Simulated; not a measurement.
An input meant for the cluster Au2S⁺ (charge 1, doublet).

```yaml
crystal:
  periodic: [true, true, true]
  atoms:
    - {symbol: Au, position_ang: [-0.611117, -1.536639, 0.367011]}
    - {symbol: Au, position_ang: [1.402107, 0.878265, -0.363571]}
    - {symbol: S, position_ang: [-0.790979, 0.658374, -0.003430]}
basis:
  gaussian: {orbitals: def2-TZVPD}
total_charge: 1
magnetization: {spin_polarized: true, initial_magnetization: 1}
hamiltonian: {xc: {name: wB97X-V}}
output: {forces: true}
```

```sh
$ dft run in.yaml --threads 4 --pin off --events-out ev --progress --plain --max-ram 3916MiB
```

Output, abridged:

```
Error: YAML parse error: error: line 2 column 3: crystal: missing field `lattice` (a structure is typed as `lattice` and `atoms`, a molecule's as `atoms` in Å alone, or read from a run's directory, `checkpoint`)
 --> <input>:2:3
1 | crystal:
2 |   periodic: [true, true, true]
3 |   atoms:
4 |     - {symbol: Au, position_ang: [-0.611117, -1.536639, 0.367011]}
```

In this input the species is marked periodic without a cell. The input was rejected before any iteration.

The run behind this (3 atoms in its input) lasted 0.05 s of wall time on 4 threads of Arm Neoverse V1. The host was shared, so the time is rough. The program was a development build.
